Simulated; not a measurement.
The gradient vanishes at this geometry of GeSe3.

```xyz
4

Se     1.7011     0.0256     0.0000
Se     0.0000     1.6639     0.0000
Se    -1.7011     0.0256     0.0000
Ge     0.0000    -1.7151     0.0000
```
Charge 0, spin multiplicity 1.

Problem. A frequency calculation with PBE-D3(BJ)/def2-TZVP, restricted as run follows. What does it show?

Solution. Minimum. Modes (cm⁻¹): 84, 130, 239, 257, 279, 292. The finite-difference Hessian keeps the D3 coordination weights fixed. The multiplicity was held at 1; other spin states were not compared, and one may lie lower.
